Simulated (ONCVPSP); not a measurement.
## Logarithmic derivatives: Mn, ONCV

ONCVPSP 4.0.1 input, shortened (lines: element, Z, core and valence counts, functional; n l f; lmax; l rc ep ncon nbas qcut; lloc lpopt rc5 dvloc0; l nproj debl; icmod fcfact rcfact), LDA (Perdew-Wang 92), scalar-relativistic:

```
  Mn 25.00    4    3  -001012      upf
    1    0    2.00
    2    0    2.00
    2    1    6.00
    3    0    2.00
    3    1    6.00
    3    2    5.00
    4    0    2.00
    3
    0    2.10    0.00    4    7    3.20
    1    1.25    0.00    3    8    9.70
    2    1.80    0.00    5    9    9.90
    3    1.95    0.13    5    9    6.40
    4    5    1.10    4.00
    0    1    0.50
    1    2    0.70
    2    2    1.40
    3    3    3.20
    3    2.25    1.40
```

In the p channel the program set the typed energies aside and used -2.002, 0.250 Ha.

The phase is arctan(r·R′/R) of the radial function R(r), unwrapped; energies in Ha, scanned from -4 to 5 Ha. A pole is an energy at which the radial function vanishes at the test radius. The pseudo phase is shifted by a multiple of π to meet the all-electron one at the reference energy, and phase errors are pseudo minus all-electron; the curves can meet again beyond the range given. Levels narrower than the energy grid can be missing from the lists of poles.

| channel | radius (bohr) | reference energy (Ha) | poles, all-electron | poles, pseudo | unbroken range about the reference energy with phases within 0.05 rad | phase error 1 Ha above the reference energy (rad) |
| --- | --- | --- | --- | --- | --- | --- |
| s | 2.13 | -0.19 | -3.11, 1.97 | -1.54, 1.71 | -1.4 to 2.0 | -0.012 |
| p | 1.27 | -2.00 | -0.76 | -0.76 | the whole range | -0.000 |
| d | 1.82 | -0.26 | 0.09, 4.99 | 0.09 | the whole range | +0.000 |
| f | 1.98 | 0.13 | 3.77 | 3.77 | the whole range | -0.000 |

Note: ghosts flagged at negative energy: s at -42.2 eV; no localised positive-energy state flagged. A true bound ghost makes a file unfit for plane-wave use.

Phases in the d channel:

```json
{"E (Ha)": "-3.98", "all-electron": "1.330", "pseudo": "1.331"}
{"E (Ha)": "-3.74", "all-electron": "1.321", "pseudo": "1.321"}
{"E (Ha)": "-3.50", "all-electron": "1.310", "pseudo": "1.310"}
{"E (Ha)": "-3.26", "all-electron": "1.298", "pseudo": "1.298"}
{"E (Ha)": "-3.02", "all-electron": "1.284", "pseudo": "1.284"}
{"E (Ha)": "-2.78", "all-electron": "1.267", "pseudo": "1.267"}
{"E (Ha)": "-2.54", "all-electron": "1.248", "pseudo": "1.248"}
{"E (Ha)": "-2.30", "all-electron": "1.224", "pseudo": "1.224"}
{"E (Ha)": "-2.06", "all-electron": "1.195", "pseudo": "1.195"}
{"E (Ha)": "-1.82", "all-electron": "1.157", "pseudo": "1.157"}
{"E (Ha)": "-1.58", "all-electron": "1.105", "pseudo": "1.106"}
{"E (Ha)": "-1.34", "all-electron": "1.030", "pseudo": "1.030"}
{"E (Ha)": "-1.10", "all-electron": "0.904", "pseudo": "0.904"}
{"E (Ha)": "-0.86", "all-electron": "0.658", "pseudo": "0.658"}
{"E (Ha)": "-0.62", "all-electron": "0.065", "pseudo": "0.065"}
{"E (Ha)": "-0.38", "all-electron": "-0.859", "pseudo": "-0.859"}
{"E (Ha)": "-0.14", "all-electron": "-1.352", "pseudo": "-1.352"}
{"E (Ha)": "0.10", "all-electron": "-1.579", "pseudo": "-1.579"}
{"E (Ha)": "0.34", "all-electron": "-1.722", "pseudo": "-1.722"}
{"E (Ha)": "0.58", "all-electron": "-1.842", "pseudo": "-1.842"}
{"E (Ha)": "0.82", "all-electron": "-1.970", "pseudo": "-1.970"}
{"E (Ha)": "1.06", "all-electron": "-2.132", "pseudo": "-2.132"}
{"E (Ha)": "1.30", "all-electron": "-2.375", "pseudo": "-2.375"}
{"E (Ha)": "1.54", "all-electron": "-2.760", "pseudo": "-2.760"}
{"E (Ha)": "1.78", "all-electron": "-3.286", "pseudo": "-3.285"}
{"E (Ha)": "2.02", "all-electron": "-3.755", "pseudo": "-3.753"}
{"E (Ha)": "2.26", "all-electron": "-4.055", "pseudo": "-4.054"}
{"E (Ha)": "2.50", "all-electron": "-4.238", "pseudo": "-4.236"}
{"E (Ha)": "2.74", "all-electron": "-4.355", "pseudo": "-4.353"}
{"E (Ha)": "2.98", "all-electron": "-4.436", "pseudo": "-4.435"}
{"E (Ha)": "3.22", "all-electron": "-4.496", "pseudo": "-4.494"}
{"E (Ha)": "3.46", "all-electron": "-4.543", "pseudo": "-4.540"}
{"E (Ha)": "3.70", "all-electron": "-4.580", "pseudo": "-4.578"}
{"E (Ha)": "3.94", "all-electron": "-4.611", "pseudo": "-4.609"}
{"E (Ha)": "4.18", "all-electron": "-4.638", "pseudo": "-4.635"}
{"E (Ha)": "4.42", "all-electron": "-4.662", "pseudo": "-4.659"}
{"E (Ha)": "4.66", "all-electron": "-4.684", "pseudo": "-4.680"}
{"E (Ha)": "4.90", "all-electron": "-4.705", "pseudo": "-4.700"}
```

Run time: the ONCVPSP run behind this took 4.7 s of wall time on one thread (processor not recorded).
